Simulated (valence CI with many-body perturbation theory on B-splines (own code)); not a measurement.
Level structure of Lv XXXIV

Computed by configuration interaction combined with many-body perturbation theory (CI+MBPT): five valence electrons over a frozen Dirac-Fock core [Xe] 4f14 5d10, a basis of 7 s, 7 p, 7 d, 7 f, 4 g, 2 h functions for each j, with the one-electron correlation potential Σ1, the two-electron term Σ2, the three-electron term Σ3, Breit, model QED; selected CI, second order for the rest (own B-spline code, finite nucleus).

The last digits are not significant, and no measured levels were compared; by estimate large intervals hold to a few tenths of a per cent, small ones and those within an open d or f shell to about a per cent. Among the levels kept, up to 1000 cm⁻¹ of a level comes from second order outside the variational space, and about a tenth of that is noise between levels of different J, which matters for small intervals. The start configuration was taken from a lighter ion of the sequence.

Levels 91 to 135 of 210, with energies above the lowest level, (5f5/2^5) J=5/2. "Leading %" is the weight of the configuration and term that name the level; weights of strongly mixed levels are sums over their largest components and can fall short. In the jj column 3d3/2^4 stands for four electrons in 3d with j = 3/2. Lifetimes count E1, E2, E3, M1 and M2 decay at the calculated energies, and are blank where another channel may lead or the interval is too uncertain; long ones can be off by a factor of two.

| No. | Configuration | Term | J | E (cm⁻¹) | Leading % | g | Lifetime | Leading jj |
| --- | --- | --- | --- | --- | --- | --- | --- | --- |
| 91 | 5f4.6s | 4F | 7/2 | 248130 | 19 | 1.150 | 5.70 μs | 5f5/2^3 5f7/2 6s (81 %) |
| 92 | 5f4.6s | 4H | 13/2 | 249420 | 34 | 1.154 | 5.23 μs | 5f5/2^3 5f7/2 6s (84 %) |
| 93 | 5f5 | 4I° | 11/2 | 249600 | 25 | 1.055 | 36.0 μs | 5f5/2^2 5f7/2^3 (62 %) |
| 94 | 5f4.6s | 4H | 11/2 | 250160 | 20 | 1.121 | 10.5 μs | 5f5/2^3 5f7/2 6s (80 %) |
| 95 | 5f4.6s | 2P | 1/2 | 250210 | 35 | 1.179 | 1.67 μs | 5f5/2^3 5f7/2 6s (91 %) |
| 96 | 5f5 | 6H° | 13/2 | 250820 | 26 | 1.067 | 41.2 μs | 5f5/2^2 5f7/2^3 (67 %) |
| 97 | 5f4.6s | 6D | 5/2 | 251020 | 43 | 1.418 | 2.61 μs | 5f5/2^3 5f7/2 6s (75 %) |
| 98 | 5f5 | 2G° | 9/2 | 251860 | 23 | 0.982 | 62.5 μs | 5f5/2^3 5f7/2^2 (73 %) |
| 99 | 5f5 | 4F° | 5/2 | 252470 | 24 | 1.035 | 25.7 μs | 5f5/2^2 5f7/2^3 (55 %) |
| 100 | 5f5 | 6F° | 7/2 | 253580 | 27 | 1.069 | 27.9 μs | 5f5/2^2 5f7/2^3 (75 %) |
| 101 | 5f3.6s2 | 2D° | 3/2 | 254100 | 30 | 0.963 | 1.65 μs | 5f5/2^3 6s^2 (64 %) |
| 102 | 5f5 | 2K° | 15/2 | 254110 | 27 | 1.078 | 96.8 μs | 5f5/2^3 5f7/2^2 (61 %) |
| 103 | 5f5 | 4F° | 5/2 | 255800 | 24 | 1.046 | 32.3 μs | 5f5/2^2 5f7/2^3 (50 %) |
| 104 | 5f5 | 2G° | 9/2 | 257000 | 24 | 1.130 | 40.9 μs | 5f5/2^2 5f7/2^3 (55 %) |
| 105 | 5f4.6s | 6I | 13/2 | 257060 | 46 | 1.087 | 8.62 μs | 5f5/2^2 5f7/2^2 6s (81 %) |
| 106 | 5f5 | 4F° | 7/2 | 257380 | 22 | 1.103 | 60.7 μs | 5f5/2^3 5f7/2^2 (60 %) |
| 107 | 5f5 | 2H° | 11/2 | 258090 | 32 | 1.102 | 107 μs | 5f5/2^3 5f7/2^2 (88 %) |
| 108 | 5f5 | 2I° | 13/2 | 259720 | 31 | 1.054 | 177 μs | 5f5/2^3 5f7/2^2 (81 %) |
| 109 | 5f5 | 4F° | 5/2 | 260430 | 34 | 1.019 | 18.3 μs | 5f5/2^3 5f7/2^2 (71 %) |
| 110 | 5f4.6s | 2I | 11/2 | 260910 | 23 | 1.050 | 3.15 μs | 5f5/2^3 5f7/2 6s (83 %) |
| 111 | 5f5 | 4D° | 3/2 | 261020 | 30 | 1.191 | 15.3 μs | 5f5/2^2 5f7/2^3 (74 %) |
| 112 | 5f5 | 4G° | 9/2 | 261040 | 29 | 1.102 | 52.0 μs | 5f5/2^3 5f7/2^2 (56 %) |
| 113 | 5f5 | 4K° | 17/2 | 261350 | 39 | 1.067 | 50.2 μs | 5f5/2^2 5f7/2^3 (90 %) |
| 114 | 5f4.6s | 2G | 7/2 | 262890 | 19 | 1.110 | 2.44 μs | 5f5/2^3 5f7/2 6s (84 %) |
| 115 | 5f4.6s | 6I | 11/2 | 263170 | 29 | 0.989 | 12.4 μs | 5f5/2^2 5f7/2^2 6s (87 %) |
| 116 | 5f5 | 4M° | 19/2 | 263180 | 60 | 1.043 | 62.1 μs | 5f5/2^2 5f7/2^3 (97 %) |
| 117 | 5f5 | 4G° | 9/2 | 265770 | 25 | 1.056 | 29.9 μs | 5f5/2^2 5f7/2^3 (91 %) |
| 118 | 5f4.6s | 6I | 15/2 | 266060 | 48 | 1.109 | 12.0 μs | 5f5/2^2 5f7/2^2 6s (85 %) |
| 119 | 5f5 | 4P° | 1/2 | 266150 | 66 | 1.719 | 25.6 μs | 5f5/2^2 5f7/2^3 (90 %) |
| 120 | 5f5 | 4K° | 15/2 | 268470 | 50 | 1.051 | 43.4 μs | 5f5/2^2 5f7/2^3 (87 %) |
| 121 | 5f5 | 4D° | 3/2 | 269090 | 25 | 1.101 | 17.9 μs | 5f5/2^3 5f7/2^2 (51 %) |
| 122 | 5f4.6s | 4I | 9/2 | 269100 | 21 | 0.997 | 2.32 μs | 5f5/2^3 5f7/2 6s (81 %) |
| 123 | 5f5 | 4M° | 21/2 | 270100 | 52 | 1.050 | 87.7 μs | 5f5/2^2 5f7/2^3 (96 %) |
| 124 | 5f4.6s | 4D | 3/2 | 270230 | 31 | 1.015 | 930 ns | 5f5/2^3 5f7/2 6s (82 %) |
| 125 | 5f5 | 4L° | 19/2 | 270900 | 51 | 1.070 | 68.3 μs | 5f5/2^2 5f7/2^3 (99 %) |
| 126 | 5f4.6s | 2F | 5/2 | 271300 | 25 | 0.994 | 1.56 μs | 5f5/2^3 5f7/2 6s (84 %) |
| 127 | 5f5 | 6F° | 11/2 | 271580 | 23 | 1.158 | 34.6 μs | 5f5/2^2 5f7/2^3 (77 %) |
| 128 | 5f5 | 4D° | 1/2 | 271640 | 53 | 0.677 | 6.23 μs | 5f5/2^3 5f7/2^2 (71 %) |
| 129 | 5f4.6s | 6I | 17/2 | 272400 | 31 | 1.118 | 10.7 μs | 5f5/2^2 5f7/2^2 6s (90 %) |
| 130 | 5f3.6s2 | 2F° | 5/2 | 274390 | 19 | 0.950 | 6.03 μs | 5f5/2^3 6s^2 (49 %) |
| 131 | 5f5 | 4F° | 7/2 | 274900 | 27 | 1.019 | 1.95 μs | 5f5/2^2 5f7/2^3 (51 %) |
| 132 | 5f5 | 4G° | 5/2 | 275440 | 15 | 0.956 | 11.8 μs | 5f5/2^2 5f7/2^3 (56 %) |
| 133 | 5f5 | 4H° | 13/2 | 275630 | 39 | 1.072 | 44.9 μs | 5f5/2^2 5f7/2^3 (93 %) |
| 134 | 5f4.6s | 6F | 7/2 | 275690 | 19 | 1.013 | 6.03 μs | 5f5/2^2 5f7/2^2 6s (92 %) |
| 135 | 5f4.6s | 6F | 9/2 | 276130 | 22 | 1.110 | 5.41 μs | 5f5/2^2 5f7/2^2 6s (89 %) |

Where two levels of one J and parity lie close, their mixing, g and order are uncertain.

Timing: the run behind this took 40 min of wall time on one thread of Arm Neoverse N1. The host was shared with other jobs, which can slow a run.
